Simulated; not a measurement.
Consider the formal exchange of groups at a Ge–O bond: `F[SiH](F)[O][GeH3]` + `[SiH3]C=S` → `[SiH3][C](=S)[GeH3]` + `O[SiH](F)F`.

Computed with an electronic-structure code on PBE0-D4/def2-TZVP structures; ΔE is electronic, products minus reactants. CCSD(T)/CBS adds triple-zeta CCSD(T) − MP2 to the extrapolated MP2 energy (def2 sets, frozen cores). Functionals use def2-TZVPP. B3LYP here is the variant with VWN-RPA as its local correlation; programs differ in this. For Ge outer-core shells are correlated without core-valence functions, which leaves a few kJ/mol of doubt a bond. Scalar relativity is left out up to krypton. One conformer a species, not always the lowest.

**Question.** Is it downhill or uphill in electronic energy at CCSD(T)/CBS, and by how much? (Best estimate.)

**Answer.** The program gave: Uphill: ΔE = +48.7 kJ/mol.

**Question.** What do these levels give: PBE0-D4, B3LYP-D4, MP2/def2-TZVPP, SCS-MP2/def2-QZVPP, HF/CBS(def2), MP2/CBS(def2)? (Best estimate.)

**Answer.** The calculation gave: PBE0-D4 46.5, B3LYP-D4 54.9, MP2/def2-TZVPP 47.6, SCS-MP2/def2-QZVPP 55.2, HF/CBS(def2) 84.7, MP2/CBS(def2) 44.1 kJ/mol.

Largest T1 diagnostic among the species: 0.015.

From PBE to PBE0 (25 % exact exchange), in def2-TZVPP and without D4, ΔE moves by +5.2 kJ/mol. In def2-TZVPP, CCSD(T) changes the Hartree–Fock value by −29.8 kJ/mol (the triples alone add −4.8 kJ/mol) and MP2 changes it by −34.4 kJ/mol.

Wall times of runs on species here (6 to 10 atoms): PBE0-D4/def2-TZVPP single point (4 runs), 2.1 to 5.5 s each; MP2/def2-QZVPP single point (4 runs), 8 to 34 s each; PBE0-D4/def2-TZVP relaxation (4 runs), 17 to 95 s each; CCSD(T)/def2-TZVPP single point (4 runs), 22 s to 6.3 min each. They ran on 2 to 4 threads of Arm Neoverse N1 or Arm Neoverse V1 (where recorded). Some hosts were shared, so the times are rough. The program was a development build.
